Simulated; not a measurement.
Reactions of C2H9GaO2Si (`C[O][Ga]([OH])[CH2][SiH3]`).

Isolated molecules relaxed with PBE0-D4/def2-TZVP; ΔE leaves out vibrations. CBS: MP2 limit from def2 TZ/QZ plus the TZ coupled-cluster correction, frozen cores. This one scheme is used for every species. Functionals use def2-TZVPP. For Br, Ga outer-core shells are correlated without core-valence functions, which leaves a few kJ/mol of doubt a bond. Scalar relativity is left out up to krypton. Each species was taken in one conformer, which may not be the lowest.

```tsv
reaction	ωB97X-V (kJ/mol)
`C[O][Ga]([OH])[CH2][SiH3]` + `CC(C)(C)O` → `C[O][Ga]([OH])[OH]` + `CC(C)(C)C[SiH3]`	-59
`C[O][Ga]([OH])[CH2][SiH3]` + `OBF` → `FBOC[SiH3]` + `C[O][GaH][OH]`	106
`C[O][Ga]([OH])[CH2][SiH3]` + `N[SiH]([SiH3])Cl` → `[OH][GaH][CH2][SiH3]` + `CO[Si](N)([SiH3])Cl`	-52
`C[O][Ga]([OH])[CH2][SiH3]` + `FBr` → `C[O][Ga]([OH])[Br]` + `FC[SiH3]`	-247
`C[O][Ga]([OH])[CH2][SiH3]` + `[SH][GaH2]` → `[SiH3]C[S][GaH2]` + `C[O][GaH][OH]`	62
```

Problem. Give the CCSD(T)/CBS values in the same order. (Best estimate.)

Solution. The program gave: -60, 121, -50, -243, 67 kJ/mol.

Largest T1 diagnostic: 0.015, for `C[O][GaH][OH]`.

Wall times of runs on species here: PBE0-D4/def2-TZVP vibrational analysis (8 runs), 7 s to 9.2 min each. They ran on 2 threads of AMD EPYC 7R13 or Arm Neoverse V2 (where recorded), plus one NVIDIA H100 GPU for 3 of the runs. Some shared hosts and GPUs; development build.
